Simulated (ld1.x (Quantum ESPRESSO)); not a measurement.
**Scattering properties, ultrasoft potential for Sr (Z = 38)**

* Element: strontium (Sr)
* Generator: ld1.x (Quantum ESPRESSO) 7.5
* Type: ultrasoft
* Functional: PBE
* Relativity: scalar-relativistic
* Frozen core: [Kr]
* Valence charge: 2
* Reference configuration: 4d0 5s0.5 5p0 (charge +1.5)
* Partial waves: 5s (bound): rcut 3.60, rcutus 3.85 bohr; 5s channel at 3.25 Ry: rcut 3.60, rcutus 3.85 bohr; 5p (bound, empty): rcut 3.40, rcutus 4.25 bohr; 5p channel at 3.1 Ry: rcut 3.40, rcutus 4.25 bohr; 4d (bound, empty): rcut 2.75, rcutus 3.10 bohr; 4d channel at 3 Ry: rcut 2.75, rcutus 3.10 bohr
* Local potential: all-electron potential smoothed inside 3.05 bohr (lloc = -2)
* Core correction: none
* Augmentation charge: built from norm-conserving waves at rcut, not smoothed further

The phase is arctan(r·u′/u) with u = r·R(r), unwrapped; energies in Ry, scanned from -3 to 5 Ry. A pole is an energy at which the radial function vanishes at the test radius. The pseudo phase is shifted by a multiple of π to meet the all-electron one at the reference energy, and phase errors are pseudo minus all-electron; the curves can meet again beyond the range given. Levels narrower than the energy grid can be missing from the lists of poles. Where the grid stepped over a known ghost or core level, its pole and its step of π were put in at the level’s energy.

```json
{"channel": "s", "radius (bohr)": "4.62", "reference energy (Ry)": "-0.81", "poles, all-electron": "-0.46, 2.14", "poles, pseudo": "-0.45, 2.06", "unbroken range about the reference energy with phases within 0.05 rad": "below 0.5", "phase error 1 Ry above the reference energy (rad)": "+0.010"}
{"channel": "p", "radius (bohr)": "4.62", "reference energy (Ry)": "-0.57", "poles, all-electron": "-2.40, 0.04, 2.77", "poles, pseudo": "0.07, 3.55, 4.16", "unbroken range about the reference energy with phases within 0.05 rad": "-2.4 to 0.7", "phase error 1 Ry above the reference energy (rad)": "+0.023"}
{"channel": "d", "radius (bohr)": "4.62", "reference energy (Ry)": "-0.73", "poles, all-electron": "-0.64, 1.08, 3.97", "poles, pseudo": "-0.64, 2.27", "unbroken range about the reference energy with phases within 0.05 rad": "below -0.4", "phase error 1 Ry above the reference energy (rad)": "+1.458"}
```

A Bessel basis up to 400 Ry misses an occupied level by 0.40 Ry, so cutoffs and ghosts were not judged.

Phases in the s channel:

```tsv
E (Ry)	all-electron	pseudo
-3.00	1.421	1.421
-2.76	1.412	1.412
-2.52	1.400	1.400
-2.28	1.385	1.385
-2.04	1.364	1.365
-1.80	1.335	1.336
-1.56	1.288	1.289
-1.32	1.194	1.195
-1.08	0.886	0.888
-0.84	-0.852	-0.852
-0.60	-1.468	-1.467
-0.36	-1.617	-1.615
-0.12	-1.708	-1.704
0.12	-1.806	-1.798
0.36	-1.980	-1.958
0.60	-2.549	-2.447
0.84	-3.952	-3.861
1.08	-4.405	-4.387
1.32	-4.549	-4.545
1.56	-4.620	-4.622
1.80	-4.666	-4.671
2.04	-4.700	-4.709
2.28	-4.729	-4.743
2.52	-4.756	-4.779
2.76	-4.786	-4.826
3.00	-4.823	-4.903
3.24	-4.876	-5.099
3.48	-4.972	-6.256
3.72	-5.234	-7.466
3.96	-6.496	-7.666
4.20	-7.436	-7.741
4.44	-7.636	-7.783
4.68	-7.717	-7.811
4.92	-7.761	-7.832
```

Time and hardware: the calculation behind this took 1.2 s of wall time on one thread (processor not recorded).
